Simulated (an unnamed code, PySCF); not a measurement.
C₃H₁₂AlNSi, singlet, at a GFN2-xTB geometry (such geometries of metal compounds can be far from the true shape), with bond 17-6 at 2.4 times its length. Base run: CASSCF(4,5)/STO-3G run with PySCF.

Here is a job for PySCF.
```python
from pyscf import gto, scf, mcscf
import numpy

mol = gto.Mole()
mol.atom = '''
    Si    1.98884284    0.37583806    0.15285473
    N     2.02775434   -1.31681231   -0.17295189
    C     0.43236380    1.01971102   -0.72479985
    Al   -1.24819758    0.17159021   -0.07360932
    C    -1.75986853   -1.66192760   -0.68445470
    C    -2.39421801    1.13330079    1.24608496
    H     1.93111710    0.72879993    1.58800515
    H     3.24791176    0.89592642   -0.39661766
    H     1.15297911   -1.81775256   -0.16432990
    H     2.75466713   -1.87831406    0.23815259
    H     0.57003196    0.86121703   -1.80070476
    H     0.39266462    2.10567496   -0.57763150
    H    -2.80942113   -1.70130178   -0.99778955
    H    -1.65553747   -2.42494072    0.09536626
    H    -1.16450825   -2.00287826   -1.53913716
    H    -2.92223665    1.98318499    0.79923628
    H    -4.23789129   -0.42392080    2.29044714
    H    -1.81642809    1.54470077    2.08085016
'''
mol.basis = 'sto-3g'
mol.verbose = 4
mol.build()

mf = scf.RHF(mol)
mf.kernel()
mc = mcscf.CASSCF(mf, 5, 4)
mc.fix_spin_(ss=0.0)
mc.kernel()
occ = numpy.linalg.eigvalsh(mc.fcisolver.make_rdm1(mc.ci, mc.ncas, mc.nelecas))[::-1]
ss = mc.fcisolver.spin_square(mc.ci, mc.ncas, mc.nelecas)[0]
print('natural occupations', occ.round(4), ' <S^2>', round(ss, 4))
```

Programs used: unnamed code, PySCF; a row that names a program was run with it.

The base run was repeated with changes; each row names its change, and settings that it needs were set with it.

```csv
change,ΔE vs base (kcal/mol),natural occupations,<S^2> of the state
base,0.000,1.97 1.31 0.69 0.02 0.00,0.00
state_average = 2 states,2.42,-,-
"active space = 6 electrons, 4 orbitals",9.86,2.00 2.00 1.30 0.70,0.00
start = MP2 natural orbitals,0.206,1.97 1.31 0.69 0.02 0.00,0.00
orbitals = fixed (CASCI),…,2.00 1.32 0.68 0.00 0.00,0.00
"active space = 6 electrons, 7 orbitals",-8.59,1.98 1.98 1.30 0.70 0.02 0.02 0.00,0.00
"active space = 2 electrons, 4 orbitals",9.91,1.30 0.70 0.00 0.00,0.00
orbitals = fixed (CASCI); correction = SC-NEVPT2,-155.0,2.00 1.32 0.68 0.00 0.00,0.00
"code = unnamed; correction = SC-NEVPT2, all electrons",…,-,-
fix_spin_ = off,0.000,1.97 1.31 0.69 0.02 0.00,0.00
"active space = 6 electrons, 5 orbitals",…,…,0.00
```

### Question
Some entries are withheld; supply them.

### Answer

- orbitals = fixed (CASCI), ΔE vs base (kcal/mol): 16.78
- code = unnamed; correction = SC-NEVPT2, all electrons, ΔE vs base (kcal/mol): -158.5
- active space = 6 electrons, 5 orbitals, ΔE vs base (kcal/mol): 1.48
- active space = 6 electrons, 5 orbitals, natural occupations: 2.00 1.98 1.30 0.70 0.02

Active orbitals are taken around the Fermi level unless the row says otherwise; CASSCF can end in different local minima, and two programs can end on different orbitals. State-averaged rows give the lowest state.
